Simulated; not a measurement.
Reaction (formal exchange of groups at the Si–C bond): `F[SiH2]C1CO1` + `CC` → `CC[SiH2]F` + `C1CO1`

Calculated with an electronic-structure code (gas phase, PBE0-D4/def2-TZVP geometries, no zero-point term in ΔE). CCSD(T)/CBS adds triple-zeta CCSD(T) − MP2 to the extrapolated MP2 energy (def2 sets, frozen cores). This one scheme is used for every species. Functionals use def2-TZVPP. Each species was taken in one conformer, which may not be the lowest.

| species | PBE energy (Eh) |
| --- | --- |
| `F[SiH2]C1CO1` | -543.47802 |
| `CC` | -79.73271 |
| `CC[SiH2]F` | -469.54391 |
| `C1CO1` | -153.66740 |

**Question.** Work out ΔE.

**Answer.** ΔE = (-469.54391) + (-153.66740) − (-543.47802) − (-79.73271) = -0.00058 Eh = -0.02 eV. CCSD(T)/CBS gives -0.02 eV.

Largest T1 diagnostic among the species: 0.012.

Wall-clock times of runs on species here: PBE0-D4/def2-TZVP vibrational analysis (3 runs), 15 s to 1.7 min each. They ran on 2 threads of AMD EPYC 7R13 (where recorded), plus one NVIDIA H100 GPU for one of the runs. Some shared hosts and GPUs; development build.
